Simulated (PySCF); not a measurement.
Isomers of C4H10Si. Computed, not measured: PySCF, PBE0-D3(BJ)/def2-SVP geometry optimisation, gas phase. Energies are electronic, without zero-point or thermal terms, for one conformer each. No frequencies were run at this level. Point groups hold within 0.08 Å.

**Question.** Rank from lowest to highest electronic energy at this level (kcal/mol).
A. `[CH2:1]1[CH2:2][CH2:3][SiH2:4][CH2:5]1` with C5–C1–C2–C3 -50°, C1–C2–C3–Si4 37°, C2–C3–Si4–C5 -13°, C3–Si4–C5–C1 -13°
B. `[CH2:1]=[C:2]([CH3:3])[SiH2:4][CH3:5]` with C1–C2–Si4–C5 -123°
C. `[CH3:1][SiH:2]1[CH2:3][CH2:4][CH2:5]1` with C1–Si2–C3–C4 -138°, Si2–C3–C4–C5 23°, C3–C4–C5–Si2 -23°, C1–Si2–C5–C4 138°

**Answer.** A (0.0), C (9.0), B (17.2).

As drawn, the highest has a C=C bond outside aromatic rings, which the lowest lacks.

| SMILES | E (Eh) | E rel (kcal/mol) | dipole (D) | point group | A, B, C (MHz) |
| --- | --- | --- | --- | --- | --- |
| C1CC[SiH2]C1 | -447.43375 | 0.0 | 0.70 | C2 | 5469, 4116, 2649 |
| C[SiH]1CCC1 | -447.41946 | 9.0 | 0.68 | Cs | 7504, 2856, 2428 |
| C=C(C)[SiH2]C | -447.40635 | 17.2 | 0.88 | C1 | 5813, 2527, 2058 |

**Question.** How do the relative energies change in single points at PBE0/pcSseg-1 (no added dispersion term) on the same geometries?

**Answer.** 
```
       SMILES  PBE0-D3(BJ)/def2-SVP (kcal/mol)  PBE0/pcSseg-1 (kcal/mol)  shift
 C1CC[SiH2]C1                              0.0                       0.0    0.0
  C[SiH]1CCC1                              9.0                       7.8   -1.2
C=C(C)[SiH2]C                             17.2                      14.6   -2.6
```

Each column counts from its own lowest isomer. The order is unchanged; the largest shift is 2.6 kcal/mol.

Wall time of the runs with 15 atoms in the input: PBE0/pcSseg-1 NMR shielding (3 runs), 10 to 17 s each; PBE0-D3(BJ)/def2-SVP geometry optimisation (3 runs), 26 to 73 s each. They ran on one thread of Arm Neoverse V2 (where recorded). This isn't a like-for-like benchmark. Some hosts were shared, so the times are rough.
